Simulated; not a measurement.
Species: the californium ion Cf7+. Configuration: [Rn] 5f5 (the NIST ground configuration).

All-electron calculation, scalar-relativistic Kohn-Sham, PBE, spin-polarised, spherical densities, finite nucleus; open shells are filled with parallel spins first (spin-orbit coupling, left out, can overturn this in heavy ions); Fermi nuclear charge, rms radius 5.84 fm (estimated from 0.836 A^(1/3) + 0.57 fm). Program: a radial shooting solver on a logarithmic mesh with Libxc functionals.

Energy parts (hartree):
part                       energy
total                 -32901.6287
kinetic                39774.6770
electron-nucleus      -83922.2573
Hartree                11771.6407
exchange-correlation    -525.6891

Orbitals (lengths in bohr, moments of r in powers of bohr):
| orbital | occ. | eigenvalue (hartree) | <1/r> | <r^2> | <r> |
|---|---|---|---|---|---|
| 1s up | 1 | -4983.011 | 138.0 | 0.0002180 | 0.01240 |
| 1s down | 1 | -4983.011 | 138.0 | 0.0002180 | 0.01240 |
| 2s up | 1 | -958.3365 | 32.58 | 0.003227 | 0.05199 |
| 2s down | 1 | -958.3355 | 32.58 | 0.003227 | 0.05199 |
| 2p up | 3 | -778.2724 | 26.21 | 0.002992 | 0.04936 |
| 2p down | 3 | -778.2714 | 26.21 | 0.002992 | 0.04936 |
| 3s up | 1 | -249.8680 | 11.93 | 0.02069 | 0.1343 |
| 3s down | 1 | -249.8372 | 11.94 | 0.02069 | 0.1343 |
| 3p up | 3 | -200.6010 | 10.16 | 0.02278 | 0.1401 |
| 3p down | 3 | -200.5683 | 10.17 | 0.02278 | 0.1400 |
| 3d up | 5 | -161.8640 | 9.354 | 0.01909 | 0.1278 |
| 3d down | 5 | -161.8382 | 9.355 | 0.01908 | 0.1278 |
| 4s up | 1 | -68.93115 | 5.231 | 0.09414 | 0.2889 |
| 4s down | 1 | -68.91188 | 5.230 | 0.09416 | 0.2889 |
| 4p up | 3 | -52.86789 | 4.522 | 0.1118 | 0.3139 |
| 4p down | 3 | -52.85197 | 4.521 | 0.1118 | 0.3139 |
| 4d up | 5 | -38.11995 | 4.082 | 0.1211 | 0.3246 |
| 4d down | 5 | -38.10196 | 4.081 | 0.1210 | 0.3245 |
| 4f up | 7 | -23.03035 | 3.744 | 0.1157 | 0.3154 |
| 4f down | 7 | -23.00108 | 3.744 | 0.1156 | 0.3153 |
| 5s up | 1 | -18.81540 | 2.412 | 0.3865 | 0.5882 |
| 5s down | 1 | -18.71989 | 2.419 | 0.3848 | 0.5870 |
| 5p up | 3 | -13.67829 | 2.065 | 0.4931 | 0.6633 |
| 5p down | 3 | -13.55687 | 2.072 | 0.4909 | 0.6617 |
| 5d up | 5 | -8.63049 | 1.750 | 0.6530 | 0.7598 |
| 5d down | 5 | -8.49084 | 1.755 | 0.6514 | 0.7585 |
| 5f up | 5 | -3.89151 | 1.315 | 1.119 | 0.9820 |
| 5f down | 0 | -3.75336 | 1.308 | 1.142 | 0.9903 |
| 6s up | 1 | -5.61177 | 1.104 | 1.631 | 1.212 |
| 6s down | 1 | -5.49924 | 1.093 | 1.655 | 1.221 |
| 6p up | 3 | -4.17151 | 0.9161 | 2.264 | 1.427 |
| 6p down | 3 | -4.09121 | 0.9037 | 2.309 | 1.442 |
| 6d up | 0 | -2.76568 | 0.7163 | 3.589 | 1.794 |
| 6d down | 0 | -2.72016 | 0.7049 | 3.676 | 1.816 |
| 7s up | 0 | -2.43183 | 0.5530 | 6.135 | 2.358 |
| 7s down | 0 | -2.40485 | 0.5485 | 6.238 | 2.377 |

The highest occupied level is 5f up at -105.89 eV. The electron density at the nucleus is 1.149e+07 e/bohr^3 (large components only).

Time and hardware: the calculation behind this took 0.35 s on one thread (processor not recorded).
